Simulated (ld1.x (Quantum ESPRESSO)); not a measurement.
silver: TM semilocal pseudisation with PBE, scalar-relativistic reference atom.

```json
{
  "Element": "silver (Ag)",
  "Generator": "ld1.x (Quantum ESPRESSO) 7.5",
  "Type": "norm-conserving Troullier–Martins (semilocal form)",
  "Functional": "PBE",
  "Relativity": "scalar-relativistic",
  "Frozen core": "[Ar] 3d10 4s2",
  "Valence charge": "17",
  "Reference configuration": "4p6 4d10 5s1 5p0",
  "Partial waves": "5s (bound): rc 2.00 bohr; 4p (bound): rc 1.15 bohr; 4d (bound): rc 1.30 bohr",
  "Local potential": "the d channel",
  "Core correction": "a·sin(br)/r model core inside 0.70 bohr"
}
```

Calculated quality:

```
Cutoffs needed           : 120 Ry and 160 Ry (the cutoffs (Ry, on a coarse ladder) from which the occupation-weighted sum of valence levels, in a spherical-Bessel basis at the reference potential, stays within 10 and 1 mRy of its value at 400 Ry)
Ghost test               : no extra level below or beside the all-electron valence levels (s, p, d tested); the semilocal form is local in each channel, so this says nothing of the separable form that plane-wave codes build from it (spherical-Bessel basis up to 400 Ry, 20 bohr box)
Largest excitation error : -63 meV (all-electron minus pseudo) for 4p5 4d10 5s1 5p0, out of 7 test configurations
```

Generation and tests took about 1.2 s on one core of a shared server CPU.
